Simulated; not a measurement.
CH8BGeN (`B[CH2][GeH2][NH2]`). The species carries charge 0 and has multiplicity 1. The structure was optimised at the PBE0-D4/def2-TZVP level. It is one conformer, not always the lowest.

```xyz
12

B    -1.246    0.168    1.446
C    -0.246   -0.839    0.893
Ge   -0.024    0.004   -0.902
N     1.683    0.685   -0.944
H    -2.425    0.004    1.294
H    -0.868    1.186    1.953
H     0.763   -0.818    1.308
H    -0.595   -1.855    0.712
H    -0.333   -1.069   -1.970
H    -0.963    1.205   -1.124
H     1.843    1.346   -1.691
H     2.410   -0.016   -0.974
```

Question: What is the dipole moment at ωB97M-V/def2-TZVPP? (An estimate is asked.)

Answer: The calculation gave: 2.15 D, with components (1.23, -0.94, -1.49) D in this frame, pointing from negative to positive charge.

Question: And with PBE, r2SCAN, B3LYP? (An estimate is asked.)

Answer: The calculation gave: PBE 2.29 D, r2SCAN 2.22 D, B3LYP 2.15 D.

Question: Give the Mulliken charges with ωB97M-V, PBE, B3LYP in def2-TZVPP. (Estimate.)

Answer: Computed: 
```json
{"atom": "B1", "ωB97M-V": "-0.24", "PBE": "-0.16", "B3LYP": "-0.16"}
{"atom": "C2", "ωB97M-V": "-0.31", "PBE": "-0.21", "B3LYP": "-0.25"}
{"atom": "Ge3", "ωB97M-V": "0.26", "PBE": "0.26", "B3LYP": "0.30"}
{"atom": "N4", "ωB97M-V": "-0.37", "PBE": "-0.38", "B3LYP": "-0.39"}
{"atom": "H5", "ωB97M-V": "0.07", "PBE": "0.01", "B3LYP": "0.02"}
{"atom": "H6", "ωB97M-V": "0.08", "PBE": "0.02", "B3LYP": "0.03"}
{"atom": "H7", "ωB97M-V": "0.13", "PBE": "0.11", "B3LYP": "0.11"}
{"atom": "H8", "ωB97M-V": "0.14", "PBE": "0.11", "B3LYP": "0.12"}
{"atom": "H9", "ωB97M-V": "0.00", "PBE": "-0.03", "B3LYP": "-0.03"}
{"atom": "H10", "ωB97M-V": "0.02", "PBE": "-0.01", "B3LYP": "-0.01"}
{"atom": "H11", "ωB97M-V": "0.11", "PBE": "0.14", "B3LYP": "0.13"}
{"atom": "H12", "ωB97M-V": "0.10", "PBE": "0.14", "B3LYP": "0.12"}
```

B3LYP here is the variant with VWN-RPA as its local correlation; programs differ in this.

Wall times of runs on this molecule (12 atoms): PBE0-D4/def2-TZVPP single point, 3.2 s; wB97M-V/def2-TZVPP single point, 13 s; PBE0-D4/def2-TZVP relaxation, 25 s. They ran on 4 threads of Arm Neoverse V1. The hosts were shared, and the program was a development build.
